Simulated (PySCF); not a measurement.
cyclopentanone (C5H8O), singlet, geometry from GFN2-xTB; MP2/STO-3G run with PySCF.

Starting point, a job that works:

The PySCF input:
```python
from pyscf import gto, scf, mp

mol = gto.M(
    atom='''
O     0.87537310    1.89876563   -0.35725549
C     0.37959572    0.82337841   -0.15491983
C     1.12822729   -0.48061669    0.02883662
C     0.06033799   -1.56791212   -0.04754620
C    -1.19163010   -0.88596563    0.50924683
C    -1.10303578    0.53525941   -0.03911772
H     1.92578836   -0.58504964   -0.70535867
H     1.59131385   -0.45285207    1.01834905
H     0.33028268   -2.46089812    0.51376258
H    -0.10497291   -1.85408406   -1.08762352
H    -1.14947978   -0.86694046    1.59958820
H    -2.10743946   -1.39392016    0.21152703
H    -1.52542668    0.59576747   -1.04523879
H    -1.60402156    1.28299175    0.57403985
''',
    basis='sto-3g',
    verbose=3,
)

mf = scf.RHF(mol)
mf.kernel()

pt = mp.MP2(mf)
pt.kernel()
print('E(MP2) = %.10f' % pt.e_tot)
```

It converges to -265.85872 Eh.

Edit:
```diff
     atom='''
-O     0.87537310    1.89876563   -0.35725549
+0     0.87537310    1.89876563   -0.35725549
```

Q: Predict the outcome of the edited job.

A: The element symbol of atom 1 was typed as 0. The run stops with an error: `pyscf.lib.exceptions.BasisNotFoundError: Basis set not found for X in sto-3g`.

Edit:
```diff
     basis='sto-3g',
+    max_memory=4,
 )
```

Q: Predict the outcome of the edited job.

A: max_memory was typed in GB, but PySCF reads MB. The program accepts it and gives the same energy as the correct input, -265.85872 Eh, so here the slip does no harm.

Edit:
```diff
     basis='sto-3g',
+    spin=2,
 )
-mf = scf.RHF(mol)
+mf = scf.UHF(mol)
 mf.kernel()
```

Q: What happens when this is run?

A: The spin was typed as 2, another state of the same parity. The run ends without an error, but with the wrong result: -265.70995 Eh against -265.85872 Eh for the correct input (93.4 kcal/mol). Signs: electrons (alpha, beta) 24, 22 in place of 23, 23; <S^2> 2.01 in place of 0.00; MP2 correlation energy -0.2555 Eh in place of -0.3146 Eh.

Edit:
```diff
 mf = scf.RHF(mol)
+mf.max_cycles = 200
+mf.conv_tol = 1e-2
 mf.kernel()
```

Q: What happens when this is run?

A: mf.max_cycles is no attribute (max_cycle is), and conv_tol is loose. The run ends without an error and gives nearly the same energy, 33.0 µEh from the correct input's -265.85872 Eh.
